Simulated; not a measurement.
Several starts with the same atoms were relaxed. C2H11NSi2, drawn as C[SiH2]NC[SiH3]. Multiplicity 1 throughout.

Atoms are numbered as in this geometry, which each start damages in one way:

```xyz
16

C     -2.6453     0.9932     0.0531
Si    -1.1670    -0.0958     0.3855
N      0.0261     0.0964    -0.9515
C      1.1376    -0.8557    -0.8371
Si     2.4466    -0.3137     0.4083
H     -3.3824     0.8757     0.8737
H     -3.1120     0.6987    -0.9091
H     -2.3186     2.0519    -0.0025
H     -0.5600     0.3012     1.6639
H     -1.6073    -1.4968     0.4611
H      0.3913     1.0762    -0.9335
H      0.7722    -1.8742    -0.5814
H      1.6373    -0.9289    -1.8252
H      3.5773    -1.2521     0.3601
H      2.9193     1.0363     0.0681
H      1.8846    -0.3125     1.7664
```
Charge 0, spin multiplicity 1.

Level of theory: PBE0/def2-TZVP, restricted.

```json
[
 {"": "A", "start": "positions of C1 and Si5 exchanged", "first stationary point": "minimum", "final structure": "CCN[SiH2][SiH3]", "point group": "C1", "ΔE (kcal/mol)": "39.9"},
 {"": "B", "start": "bond Si5-H16 stretched by 0.9 A", "first stationary point": "very flat minimum", "final structure": "same bonds", "point group": "C1", "ΔE (kcal/mol)": "36.2"},
 {"": "C", "start": "every atom displaced at random, sigma 0.10 A", "first stationary point": "minimum", "final structure": "same bonds", "point group": "C1", "ΔE (kcal/mol)": "36.2"},
 {"": "D", "start": "all coordinates scaled by 0.85", "first stationary point": "very flat minimum", "final structure": "same bonds", "point group": "C1", "ΔE (kcal/mol)": "36.2"},
 {"": "E", "start": "all coordinates scaled by 1.20", "first stationary point": "very flat minimum", "final structure": "same bonds", "point group": "C1", "ΔE (kcal/mol)": "36.2"},
 {"": "F", "start": "positions of C4 and Si5 exchanged", "first stationary point": "very flat minimum", "final structure": "C[SiH2]N[SiH2]C", "point group": "C1", "ΔE (kcal/mol)": "0.0"},
 {"": "G", "start": "every atom displaced at random, sigma 0.30 A", "first stationary point": "very flat minimum", "final structure": "same bonds", "point group": "C1", "ΔE (kcal/mol)": "36.2"}
]
```

ΔE is the electronic energy of the final structure above the lowest one found. Bonds are judged by distance (1.2 times the sum of covalent radii, 1.32 for bridging hydrogen, 1.5 where pieces are held stiffly; atoms across a flat four-ring of two O, N, S or halogen bridges, and doubly bridged s-block atoms, are not joined). These are local relaxations, not a global search.
